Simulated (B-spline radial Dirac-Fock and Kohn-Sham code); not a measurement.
Compton profile of Rf³¹⁺

System: Rf³¹⁺ in the configuration [Xe] 4f14 5d5 (predicted ground configuration).

Model: the impulse approximation on Dirac-Fock orbitals of the configuration average with a finite nucleus. Program: a radial finite-basis atomic code. pz is in atomic units of momentum; subshell profiles are per electron, for a selection of subshells; open shells are spread over both j values by their weights.

| pz | J total | J 4p1/2 | J 4f7/2 | J 5p3/2 | J 5d5/2 |
| --- | --- | --- | --- | --- | --- |
| 2 | 3.415 | 0.0573 | 0.0376 | 0.105 | 0.0939 |
| 2.9 | 3.091 | 0.0559 | 0.0376 | 0.0771 | 0.0852 |
| 4.2 | 2.548 | 0.0509 | 0.0375 | 0.0342 | 0.0561 |
| 6.1 | 1.962 | 0.0379 | 0.0363 | 0.0134 | 0.0166 |
| 8.9 | 1.417 | 0.0170 | 0.0302 | 0.0102 | 0.00725 |
| 13 | 0.8184 | 0.00493 | 0.0168 | 0.00199 | 0.00367 |
| 19 | 0.4139 | 0.00403 | 0.00489 | 0.00135 | 0.000646 |
| 27 | 0.1987 | 0.00142 | 0.000815 | 0.000296 | 0.000529 |
| 40 | 0.07758 | 0.000249 | 5.38e-05 | 0.000110 | 0.000155 |
| 58 | 0.02883 | 0.000207 | 2.31e-06 | 6.03e-05 | 1.92e-05 |
| 84 | 0.01062 | 8.29e-05 | < 1e-6 | 1.33e-05 | 1.37e-06 |
| 120 | 0.004082 | 2.18e-05 | < 1e-6 | 1.95e-06 | < 1e-6 |

Q: What is the peak value J(0), and which subshell contributes most to it?

A: J(0) = 3.701. The 5p3/2 subshell gives the largest part, 13 %.

Mean momentum ⟨p⟩ by subshell (a.u.): 1s1/2 145, 2s1/2 51.2, 2p1/2 65.6, 2p3/2 47.8, 3s1/2 24.6, 3p1/2 29.2, 3p3/2 23.9, 3d3/2 28.7, 3d5/2 27.3, 4s1/2 13.4, 4p1/2 15.1, 4p3/2 13.0, 4d3/2 14.7, 4d5/2 14.1, 4f5/2 15.7, 4f7/2 15.4, 5s1/2 7.55, 5p1/2 8.22, 5p3/2 7.38, 5d3/2 7.98, 5d5/2 7.76.

Values without a named source are computed, but for edge energies of neutral atoms, which are taken from tables.
